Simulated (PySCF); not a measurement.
Someone meant to run PySCF with BHANDHLYP/6-31G* on C₂H₇AlO (SMILES C[O][AlH][CH3]), singlet, geometry from GFN2-xTB (such geometries of metal compounds can be far from the true shape).

PySCF was given this input:
```python
from pyscf import gto, scf, dft

mol = gto.M(
    atom='''
Al   -0.53748479    0.52075511    0.38048217
H    -2.04843547    0.62096638    0.61684977
C     0.76229451    1.87122339    1.05754551
H     1.50132733    1.42987648    1.73444266
H     0.26698511    2.67616515    1.60496194
H     1.33383069    2.33713243    0.24794451
O    -0.11447699   -0.81668123   -0.48702466
C     0.22282289   -1.95706598   -1.22305035
H     0.13571699   -1.75032417   -2.29249842
H     1.25061002   -2.25497834   -1.00273802
H    -0.44762106   -2.78014898   -0.96600421
''',
    basis='6-31g*',
    verbose=4,
)

mf = dft.RKS(mol)
mf.xc = '50*HF + 0.5*B88, LYP'
mf.kernel()
```

What the program printed (banner, timings and long lists left out):

```
PySCF version 2.14.0

[INPUT] verbose = 4
[INPUT] num. atoms = 11
[INPUT] num. electrons = 40
[INPUT] charge = 0
[INPUT] spin (= nelec alpha-beta = 2S) = 0
[INPUT] symmetry False subgroup None
[INPUT] Mole.unit = angstrom
[INPUT] Symbol           X                Y                Z      unit          X                Y                Z       unit  Magmom
[...]
nuclear repulsion = 153.941917754203
number of shells = 40
number of NR pGTOs = 160
number of NR cGTOs = 74
basis = 6-31g*
ecp = {}

******** <class 'pyscf.dft.rks.RKS'> ********
method = RKS
initial guess = minao
damping factor = 0
level_shift factor = 0
DIIS = <class 'pyscf.scf.diis.CDIIS'>
diis_start_cycle = 1
diis_space = 8
diis_damp = 0
SCF conv_tol = 1e-09
SCF conv_tol_grad = None
SCF max_cycles = 50
direct_scf = True
direct_scf_tol = 1e-13
XC library pyscf.dft.libxc version 7.1.2
    S. Lehtola, C. Steigemann, M. J. T. Oliveira, and M. A. L. Marques,  SoftwareX 7, 1–5 (2018)
XC functionals = 50*HF + 0.5*B88, LYP
    A. D. Becke,  Phys. Rev. A 38, 3098 (1988)
    C. Lee, W. Yang, and R. G. Parr,  Phys. Rev. B 37, 785 (1988)
    B. Miehlich, A. Savin, H. Stoll, and H. Preuss,  Chem. Phys. Lett. 157, 200 (1989)
radial grids:
    Treutler-Ahlrichs [JCP 102, 346 (1995); DOI:10.1063/1.469408] (M4) radial grids

becke partition: Becke, JCP 88, 2547 (1988); DOI:10.1063/1.454033
pruning grids: <function nwchem_prune>
grids dens level: 3
symmetrized grids: False
atomic radii adjust function: <function treutler_atomic_radii_adjust>
small_rho_cutoff = 0
Set gradient conv threshold to 3.16228e-05
Initial guess from minao.
tot grids = 130160
init E= -2332.28417185655
[...]
cycle= 1 E= -2517.39468535229  delta_E= -185  |g|= 74.1  |ddm|= 5.24
[...]
cycle= 2 E= -2622.30267466024  delta_E= -105  |g|= 57.3  |ddm|= 4.33
[...]
cycle= 3 E= -2694.81795170241  delta_E= -72.5  |g|=   38  |ddm|= 5.83
[...]
cycle= 4 E= -2726.36800178131  delta_E= -31.6  |g|= 15.1  |ddm|=  5.4
[...]
cycle= 5 E= -2730.6775309928  delta_E= -4.31  |g|= 5.52  |ddm|=  2.8
[...]
cycle= 6 E= -2731.33332315741  delta_E= -0.656  |g|= 4.82  |ddm|= 0.577
[...]
cycle= 7 E= -2732.04856565476  delta_E= -0.715  |g|= 4.12  |ddm|= 0.588
[...]
cycle= 8 E= -2732.95896542229  delta_E= -0.91  |g|= 4.05  |ddm|= 0.764
[...]
cycle= 9 E= -2733.80975418753  delta_E= -0.851  |g|= 3.37  |ddm|= 0.738
[...]
cycle= 10 E= -2734.84492557892  delta_E= -1.04  |g|= 1.04  |ddm|= 1.62
[...]
cycle= 11 E= -2734.83544354576  delta_E= 0.00948  |g|= 0.959  |ddm|= 0.213
[...]
cycle= 12 E= -2734.88824119819  delta_E= -0.0528  |g|= 0.326  |ddm|= 0.555
[...]
cycle= 13 E= -2734.8926357739  delta_E= -0.00439  |g|= 0.11  |ddm|= 0.144
[...]
cycle= 14 E= -2734.89295236061  delta_E= -0.000317  |g|= 0.0757  |ddm|= 0.0194
[...]
cycle= 15 E= -2734.89322087245  delta_E= -0.000269  |g|= 0.0204  |ddm|= 0.0244
[...]
cycle= 16 E= -2734.89323503439  delta_E= -1.42e-05  |g|= 0.0138  |ddm|= 0.003
[...]
cycle= 17 E= -2734.89324558259  delta_E= -1.05e-05  |g|= 0.00878  |ddm|= 0.00392
[...]
cycle= 18 E= -2734.89325140076  delta_E= -5.82e-06  |g|= 0.00466  |ddm|= 0.00272
[...]
cycle= 19 E= -2734.89325310926  delta_E= -1.71e-06  |g|= 0.00228  |ddm|= 0.00162
[...]
cycle= 20 E= -2734.89325342068  delta_E= -3.11e-07  |g|= 0.00125  |ddm|= 0.000686
[...]
cycle= 21 E= -2734.89325348287  delta_E= -6.22e-08  |g|= 0.00101  |ddm|= 0.000196
[...]
cycle= 22 E= -2734.89325356286  delta_E= -8e-08  |g|= 0.000689  |ddm|= 0.000283
[...]
cycle= 23 E= -2734.89325359343  delta_E= -3.06e-08  |g|= 0.000556  |ddm|= 0.000155
[...]
cycle= 24 E= -2734.89325361873  delta_E= -2.53e-08  |g|= 0.000459  |ddm|= 0.000163
[...]
cycle= 25 E= -2734.89325363767  delta_E= -1.89e-08  |g|= 0.000392  |ddm|= 0.000129
[...]
cycle= 26 E= -2734.89325367683  delta_E= -3.92e-08  |g|= 0.000184  |ddm|= 0.000426
[...]
cycle= 27 E= -2734.89325368134  delta_E= -4.5e-09  |g|= 0.000126  |ddm|= 0.000131
[...]
cycle= 28 E= -2734.89325368296  delta_E= -1.62e-09  |g|= 6.75e-05  |ddm|= 7.87e-05
[...]
cycle= 29 E= -2734.89325368334  delta_E= -3.87e-10  |g|= 3.24e-05  |ddm|= 2.84e-05
[...]
cycle= 30 E= -2734.89325368341  delta_E= -6.37e-11  |g|= 1.29e-05  |ddm|= 1.29e-05
[...]
Extra cycle  E= -2734.8932536834  delta_E= 1.36e-12  |g|= 1.07e-05  |ddm|= 7.44e-07
converged SCF energy = -2734.8932536834
```

Problem. Find the mistake and give the fix.

Solution. Exact exchange was typed in per cent. The run ends without an error, but with the wrong result: -2734.89325 Eh against -397.99794 Eh for the correct input (-2336.90 Eh). Signs: functional in use 50*HF + 0.5*B88, LYP in place of bhandhlyp. Mend: '0.5*HF + 0.5*B88, LYP'.
```diff
 mf = dft.RKS(mol)
-mf.xc = '50*HF + 0.5*B88, LYP'
+mf.xc = 'bhandhlyp'
 mf.kernel()
```
